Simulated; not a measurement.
Th+, 89 electrons, occupied as [Rn] 6d1 7s2.

Calculated with a radial shooting solver on a logarithmic mesh with Libxc functionals: scalar-relativistic Kohn-Sham, r2SCAN, spin-unpolarised, spherical densities, finite nucleus; meta-GGA in the generalised Kohn-Sham scheme; Fermi nuclear charge, rms radius 5.7848 fm.

Energy parts (eV):
| part | energy |
|---|---|
| total | -719370.55 |
| kinetic | 837659.05 |
| electron-nucleus | -1812645.36 |
| Hartree | 267956.93 |
| exchange-correlation | -12341.17 |

Orbitals (lengths in bohr, moments of r in powers of bohr; <r^-3> diverges for s and p1/2):
| orbital | occ. | eigenvalue (eV) | <r^2> | <1/r> | <r^-3> |
|---|---|---|---|---|---|
| 1s | 2 | -110044.3 | 0.0002786 | 117.9 | - |
| 2s | 2 | -20448.79 | 0.004173 | 27.80 | - |
| 2p | 6 | -17121.72 | 0.003690 | 23.49 | 43300 |
| 3s | 2 | -5145.483 | 0.02669 | 10.28 | - |
| 3p | 6 | -4212.944 | 0.02841 | 9.053 | 10440 |
| 3d | 10 | -3372.124 | 0.02365 | 8.411 | 1179 |
| 4s | 2 | -1308.007 | 0.1240 | 4.468 | - |
| 4p | 6 | -1001.929 | 0.1439 | 3.957 | 2707 |
| 4d | 10 | -682.1150 | 0.1580 | 3.571 | 277.7 |
| 4f | 14 | -340.2882 | 0.1611 | 3.219 | 61.05 |
| 5s | 2 | -295.0940 | 0.5461 | 1.985 | - |
| 5p | 6 | -201.9692 | 0.6920 | 1.721 | 613.3 |
| 5d | 10 | -100.2558 | 0.9803 | 1.420 | 50.90 |
| 6s | 2 | -54.4151 | 2.647 | 0.8538 | - |
| 6p | 6 | -31.3739 | 3.909 | 0.6923 | 104.2 |
| 7s | 2 | -10.1415 | 15.67 | 0.3358 | - |
| 6d | 1 | -9.4048 | 9.372 | 0.4491 | 4.869 |

The highest occupied level is 6d at -9.405 eV. For comparison, the ionisation energy in NIST's Atomic Spectra Database is 12.1 eV (measured). In exact Kohn-Sham theory the highest level is minus the ionisation energy, but local and semilocal functionals leave it too shallow, through self-interaction and a potential that decays too fast; potentials with the right tail come closer. The density falls to 0.001 e/bohr^3 at r = 5.13 bohr.

Beside tabulated values, note that spin-unpolarised runs miss the spin-polarisation part of the exchange energy of open shells, and scalar-relativistic runs lack spin-orbit coupling.

Time and hardware: the calculation behind this took 0.14 s of wall time on one thread (processor not recorded).
